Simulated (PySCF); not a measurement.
The aim was a calculation of CH$_{3}$Mg (SMILES [CH3][Mg+]), charge +1, singlet, geometry from GFN2-xTB (such geometries of metal compounds can be far from the true shape) with R2SCAN/pcseg-1 in PySCF.

Here is a job for PySCF.
```python
from pyscf import gto, scf, dft

mol = gto.M(
    atom='''
Mg   -0.66340694   -0.39668681   -0.52537335
C     0.81021333    0.48447027    0.64163406
H     1.31116875   -0.33067603    1.18338454
H     0.29824984    1.18120060    1.32087899
H     1.49018477    1.00289557   -0.04958766
''',
    basis='pcseg-1',
    charge=1,
    verbose=4,
)

mf = dft.RKS(mol)
mf.xc = 'r2scan'
mf.disp = 'd3-bj'
mf.kernel()
```

Output, abridged:

```
basis = pcseg-1
ecp = {}

******** <class 'pyscf.dft.rks.RKS'> ********
method = RKS
initial guess = minao
damping factor = 0
level_shift factor = 0
DIIS = <class 'pyscf.scf.diis.CDIIS'>
diis_start_cycle = 1
diis_space = 8
diis_damp = 0
SCF conv_tol = 1e-09
SCF conv_tol_grad = None
SCF max_cycles = 50
direct_scf = True
direct_scf_tol = 1e-13
XC library pyscf.dft.libxc version 7.1.2
    S. Lehtola, C. Steigemann, M. J. T. Oliveira, and M. A. L. Marques,  SoftwareX 7, 1–5 (2018)
XC functionals = r2scan
    J. W. Furness, A. D. Kaplan, J. Ning, J. P. Perdew, and J. Sun,  J. Phys. Chem. Lett. 11, 8208–8215 (2020)
    J. W. Furness, A. D. Kaplan, J. Ning, J. P. Perdew, and J. Sun,  J. Phys. Chem. Lett. 11, 9248–9248 (2020)
    J. W. Furness, A. D. Kaplan, J. Ning, J. P. Perdew, and J. Sun,  J. Phys. Chem. Lett. 11, 8208–8215 (2020)
    J. W. Furness, A. D. Kaplan, J. Ning, J. P. Perdew, and J. Sun,  J. Phys. Chem. Lett. 11, 9248–9248 (2020)
radial grids:
    Treutler-Ahlrichs [JCP 102, 346 (1995); DOI:10.1063/1.469408] (M4) radial grids

becke partition: Becke, JCP 88, 2547 (1988); DOI:10.1063/1.454033
pruning grids: <function nwchem_prune>
grids dens level: 3
symmetrized grids: False
atomic radii adjust function: <function treutler_atomic_radii_adjust>
small_rho_cutoff = 0
Set gradient conv threshold to 3.16228e-05
Initial guess from minao.
tot grids = 62128
Traceback (most recent call last):
  File "input.py", line 19, in <module>
  File "<string>", line 2, in kernel
  File "site-packages/pyscf/scf/hf.py", line 2099, in scf
  File "site-packages/pyscf/scf/hf.py", line 133, in kernel
  File "site-packages/pyscf/scf/hf.py", line 311, in energy_tot
  File "site-packages/pyscf/scf/dispersion.py", line 256, in check_disp
ValueError: Unknown dispersion version d3-bj.
```

What went wrong, and how is it mended?

The dispersion key is misspelt. The program stops before any SCF cycle: `ValueError: Unknown dispersion version d3-bj.`. Mend: drop it, as the mended run does, or spell it d3bj.
```diff
 mf.xc = 'r2scan'
-mf.disp = 'd3-bj'
 mf.kernel()
```
The mended run converges to -239.61883 Eh.
